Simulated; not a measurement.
Values are calculated unless marked as measured or tabulated.
Spin polarisation of the 6d6 shell in Hs. Start: [Rn] 5f14 6d(up 3, down 3) 7s2; electrons of 6d are moved from spin down to spin up, other shells keep equal spins. Code: a radial shooting solver on a logarithmic mesh with Libxc functionals. Model: scalar-relativistic Kohn-Sham, r2SCAN, spin-polarised, spherical densities, finite nucleus; meta-GGA in the generalised Kohn-Sham scheme; Fermi nuclear charge, rms radius of each element as measured or else 0.836 A^(1/3) + 0.57 fm.

moment (Bohr magnetons)  E - E(0) (eV)  e(6d up) (eV)  e(6d down) (eV)  7s down minus up (eV)  5f down minus up (eV)  6p down minus up (eV)
0                                0.000         -5.269           -5.269                 0.000                  0.000                 0.000
1                               -0.181         -5.615           -4.889                  0.537                  0.112                  0.578
2                               -0.725         -5.922           -4.474                  1.067                  0.225                  1.151
3                               -1.627         -6.188           -4.025                  1.582                  0.338                  1.716
4                               -2.886         -6.409           -3.533                  2.073                  0.452                  2.269

At moment 4 the spin-polarisation energy is -2.886 eV and the 6d exchange splitting 2.876 eV, that is 0.719 eV per Bohr magneton; E = -I m^2/4 would give I = 0.722 eV.

Run times: 5 timed runs behind this took 0.41 to 0.43 s of wall time each (median 0.41 s), on one thread (processor not recorded).
